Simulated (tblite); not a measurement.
Task: What does the GFN2-xTB structure of `c1ccc(cc1[NH])/C=N\[H]` [radical] look like in three dimensions? (Doublet state.)

Result: 
```
atom  x, y, z in Å
N1    -2.5811   -1.4508   -0.5650
C2    -1.5793   -0.6545   -0.3085
C3    -1.8630    0.7350   -0.1102
C4    -0.8567    1.6244    0.1608
C5     0.4650    1.1970    0.2478
C6     0.7947   -0.1550    0.0583
C7     2.1857   -0.6295    0.1436
N8     3.2279    0.0000    0.4562
C9    -0.2094   -1.0607   -0.2141
H10   -2.3087   -2.4239   -0.6909
H11   -2.8934    1.0431   -0.1825
H12   -1.0840    2.6697    0.3110
H13    1.2434    1.9169    0.4569
H14    2.3247   -1.6820   -0.0942
H15    3.0979    0.9853    0.6829
H16    0.0288   -2.1061   -0.3636
```

Orientation and origin are arbitrary. Atoms count from 1 in this order. C4 (carbon bonded to 2 C and H) is planar (angles 120.7°, 120.1° and 119.2°, sum 360.0°, 0.00 Å off the plane of its three neighbours). N8 (nitrogen bonded to C and H) is bent (angle 115.7°). The 9 heavy atoms lie in one plane (0.019 Å rms). Of the pairs four or more bonds apart, H13···H15 is among the closest relative to their van der Waals radii: 2.09 Å, 87 % of the sum of Bondi's values.

Bonds between heavy atoms (Å): N1–C2 1.305, C2–C3 1.432, C3–C4 1.370, C4–C5 1.392, C5–C6 1.404, C6–C7 1.472, C7=N8 1.257, C6–C9 1.379, C2–C9 1.432.

The geometry is computed with GFN2-xTB (gas phase). This method treats the open shell by occupation alone, without spin polarisation.

Point group: near Cs, missed by 0.22 Å at most; the miss may be what the optimiser left on a soft mode. Its GFN2-xTB frequencies are all real (lowest 18 cm⁻¹). Torsions: H–N1–C2–C3 180°, C5–C6–C7–N8 5°.

Hardware: an Arm Neoverse V2 with one thread, shared host with 192 logical CPUs at a one-minute load of 23. Cost: 0.3 s. This is the geometry optimisation.

One conformer stands for the species.
